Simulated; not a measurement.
The gradient vanishes at this geometry of [Al(OH)3]+ (point group C3).

```xyz
7

Al    -0.5337     0.5276     0.9560
O     -0.8481    -1.1337     0.2011
H     -1.3512    -1.2538    -0.6291
O     -0.4527     1.0961    -0.8050
H      0.3493     1.4948    -1.1983
O      1.2483     0.0914     0.6974
H      1.5884    -0.8223     0.7778
```
Charge +1, spin multiplicity 4.

Question: Minimum or saddle, according to B3LYP (VWN5)/def2-TZVP, unrestricted as run?

Answer: Minimum. Modes (cm⁻¹): 40, 48, 238, 332, 333, 472 (the lowest ones). At this level the state lies 96.3 kcal/mol above the end found at multiplicity 2. At this point <S²> = 3.77.
